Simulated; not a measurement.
Input (CCSD(T)/def2-SVPD):

Input:
```yaml
crystal:
  periodic: [false, false, false]
  atoms:
    - {symbol: Zr, position_ang: [0.00000000, 0.00000000, 0.00000000]}
    - {symbol: I, position_ang: [0.00000000, 0.00000000, 2.73971683]}
    - {symbol: I, position_ang: [-0.00000000, -0.00000000, -2.73971683]}
basis:
  gaussian:
    orbitals: def2-SVPD
magnetization: {spin_polarized: true, initial_magnetization: 2}
correlation: {method: ccsd_t, electrons: outside_noble_gas}
```

Output:

```
Functional definition: HF
integrals: 0.27 GiB planned
1203 factors; integrals over basis functions are off by at most 3.4e-4 eV
mean field: 0.72 GiB planned
mean field evaluation 1: about -17411.2206 eV, gradient 1.4e1 eV
mean field evaluation 2: about -17411.3538 eV, gradient 1.5e1 eV
mean field evaluation 4: about -17413.9680 eV, gradient 2.5e0 eV
mean field evaluation 8: about -17414.1581 eV, gradient 4.2e-1 eV
mean field evaluation 16: about -17414.1647 eV, gradient 1.3e-5 eV
mean field evaluation 32: about -17410.8554 eV, gradient 1.2e1 eV
mean field evaluation 64: about -17413.6839 eV, gradient 1.6e0 eV
mean field evaluation 96: about -17414.0301 eV, gradient 1.5e0 eV
mean field evaluation 128: about -17414.1381 eV, gradient 5.3e-1 eV
mean field evaluation 160: about -17410.8554 eV, gradient 1.2e1 eV
mean field evaluation 192: about -17413.3797 eV, gradient 2.4e-1 eV
mean field evaluation 224: about -17412.7479 eV, gradient 1.8e-4 eV
mean field evaluation 256: about -17412.3473 eV, gradient 6.9e-1 eV
mean field evaluation 288: about -17410.0825 eV, gradient 1.4e0 eV
mean field evaluation 320: about -17413.3592 eV, gradient 3.1e-2 eV
mean field evaluation 352: about -17413.3181 eV, gradient 4.1e-1 eV
mean field evaluation 384: about -17413.3807 eV, gradient 1.6e-3 eV
mean field evaluation 416: about -17413.2093 eV, gradient 2.8e-4 eV
mean field evaluation 448: about -17411.9592 eV, gradient 1.1e1 eV
mean field evaluation 480: about -17409.6135 eV, gradient 4.0e-4 eV
mean field evaluation 512: about -17409.4355 eV, gradient 1.5e0 eV
mean field evaluation 544: about -17409.1648 eV, gradient 4.0e0 eV
mean field evaluation 576: about -17414.1524 eV, gradient 8.9e-1 eV
mean field evaluation 608: about -17413.3807 eV, gradient 2.6e-4 eV
mean field evaluation 640: about -17413.3800 eV, gradient 1.9e-1 eV
mean field evaluation 672: about -17413.2029 eV, gradient 3.9e-1 eV
mean field evaluation 704: about -17412.3547 eV, gradient 4.3e-1 eV
mean field evaluation 736: about -17413.3807 eV, gradient 3.8e-4 eV
mean field evaluation 768: about -17414.1529 eV, gradient 6.1e-1 eV
mean field evaluation 800: about -17414.1223 eV, gradient 3.8e-1 eV
mean field evaluation 832: about -17412.2614 eV, gradient 5.0e0 eV
mean field evaluation 864: about -17412.3577 eV, gradient 1.3e-1 eV
mean field evaluation 896: about -17413.3539 eV, gradient 3.0e-1 eV
mean field -17414.16465702 eV, -639.9587474009 hartree, gradient 1.0e-6 eV, S^2 2.017077; 19 other end points of the search recorded, 0 dependent functions left out
determinant -17414.16465702 eV, -639.9587474009 hartree, with singles and doubles -17421.52246963 eV, -640.2291420268 hartree
determinant -17413.38066554 eV, -639.9299362452 hartree, with singles and doubles -17420.60601555 eV, -640.1954629605 hartree
determinant -17413.35927127 eV, -639.9291500204 hartree, with singles and doubles -17420.68077946 eV, -640.1982104838 hartree
determinant -17413.20927324 eV, -639.9236376944 hartree, with singles and doubles -17420.44452749 eV, -640.1895283838 hartree
determinant -17412.74788478 eV, -639.9066819811 hartree, with singles and doubles -17420.23967488 eV, -640.1820001893 hartree
determinant -17412.35811799 eV, -639.8923583158 hartree, with singles and doubles -17419.64198002 eV, -640.1600353082 hartree
22 core orbitals not correlated
reference -17414.16465702 eV, -639.9587474009 hartree; 10, 8 occupied and 72, 74 virtual orbitals, 1203 factors
second order -6.74197312 eV of doubles, -0.00000000 eV of singles
coupled cluster: 0.51 GiB planned
cycle   1  -7.36346590 eV  change   -1.8e-1 eV  update   2.3e-2
cycle   2  -7.38092412 eV  change   -1.7e-2 eV  update   7.5e-3
cycle   3  -7.38264376 eV  change   -1.7e-3 eV  update   3.6e-3
cycle   4  -7.38496139 eV  change   -2.3e-3 eV  update   1.4e-3
cycle   5  -7.38508023 eV  change   -1.2e-4 eV  update   6.0e-4
cycle   6  -7.38542728 eV  change   -3.5e-4 eV  update   2.3e-4
cycle   7  -7.38549218 eV  change   -6.5e-5 eV  update   8.9e-5
cycle   8  -7.38551186 eV  change   -2.0e-5 eV  update   3.4e-5
cycle   9  -7.38551511 eV  change   -3.2e-6 eV  update   1.4e-5
perturbative correction -0.26543610 eV, -0.0097545969 hartree
Total energy: -17421.81560823 eV, -640.2399146718 hartree
```

The spin state was set by rule; other spins were not relaxed.
